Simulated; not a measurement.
Input (PBE-QIDH/def2-TZVPD):

Input:
```yaml
crystal:
  periodic: [false, false, false]
  atoms:
    - {symbol: Ga, position_ang: [-0.03948009, -0.00409628, 0.01789663]}
    - {symbol: H, position_ang: [1.06030992, -0.38010390, 1.15746597]}
    - {symbol: H, position_ang: [0.12278560, 1.53990398, -0.47125681]}
    - {symbol: H, position_ang: [0.04078718, -1.03281531, -1.24100463]}
basis:
  gaussian:
    orbitals: def2-TZVPD
hamiltonian:
  xc: {name: PBE-QIDH}
total_charge: -1
magnetization: {spin_polarized: true, initial_magnetization: 1}
correlation: {electrons: outside_noble_gas}
```

Output:

```
Functional definition: PBE-QIDH
integrals: 0.04 GiB planned
576 factors; integrals over basis functions are off by at most 1.3e-3 eV
mean field: 0.30 GiB planned
mean field evaluation 1: about -52406.6944 eV, gradient 1.2e1 eV
mean field evaluation 2: about -52406.7003 eV, gradient 1.2e1 eV
mean field evaluation 4: about -52407.3208 eV, gradient 1.0e0 eV
mean field evaluation 8: about -52407.3434 eV, gradient 4.3e-2 eV
mean field evaluation 16: about -52407.3435 eV, gradient 5.4e-5 eV
mean field -52407.34347178 eV, -1925.9343496146 hartree, gradient 4.3e-6 eV, S^2 0.753033; 0 other end points of the search recorded, 0 dependent functions left out
14 core orbitals not correlated
reference -52407.34348814 eV, -1925.9343502158 hartree; 4, 3 occupied and 63, 64 virtual orbitals, 576 factors
second order -3.05034214 eV of doubles, -0.00000000 eV of singles
Total energy: -52408.36026885 eV, -1925.9717162178 hartree
```
